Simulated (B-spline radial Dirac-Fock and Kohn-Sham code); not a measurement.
ΔSCF core binding energies without Breit or QED terms, calculated with an atomic code on a B-spline grid.

A sound run for Bh⁶⁺, configuration 1s2 2s2 2p6 3s2 3p6 3d10 4s2 4p6 4d10 4f14 5s2 5p6 5d10 5f14 6s2 6p6 6d1 (predicted ground configuration): The ground state converged in 10 iterations, with total energy -41762.93230 Ha, virial ratio 1.73568 and highest orbital energy -71.91 eV. ΔSCF binding energies: K (1s) 170190.9 eV, L3 (2p3/2) 24629.2 eV, M5 (3d5/2) 5528.5 eV.

A second run, with one unsound setting: The ground state had not converged after 99 iterations, with total energy -41761.63105 Ha, virial ratio 1.73518 and highest orbital energy -64.36 eV. ΔSCF binding energies: K (1s) 170255.9 eV, L3 (2p3/2) 24692.0 eV, M5 (3d5/2) 5587.2 eV (not all states converged, so these are not final).

```
iter   energy (Ha)        error
   1   -41741.10879748  7.17e+00
   2   -41757.21019865  7.37e-01
   3   -41757.29487088  7.31e-01
   4   -41757.37834167  7.26e-01
   5   -41757.46062699  7.20e-01
   6   -41757.54174267  7.15e-01
   7   -41757.62170429  7.10e-01
   8   -41757.70052726  7.04e-01
   9   -41757.77822683  6.99e-01
  17   -41758.36114704  6.58e-01
  25   -41758.88036091  6.19e-01
  33   -41759.34246810  5.82e-01
  41   -41759.75343539  5.47e-01
  49   -41760.11865122  5.14e-01
  57   -41760.44297621  4.82e-01
  65   -41760.73078973  4.53e-01
  73   -41760.98603295  4.24e-01
  81   -41761.21224854  3.98e-01
  89   -41761.41261724  3.73e-01
  97   -41761.58999149  3.49e-01
  99   -41761.63104772  3.44e-01
```

Question: Which fault fits the second run best?
A. damping too heavy
B. box too small
C. mesh too coarse
D. speed of light below Z

Answer: A. The input had damp = 0.995; ndamp = 100: damp is so close to 1 that the orbitals hardly move in each step.
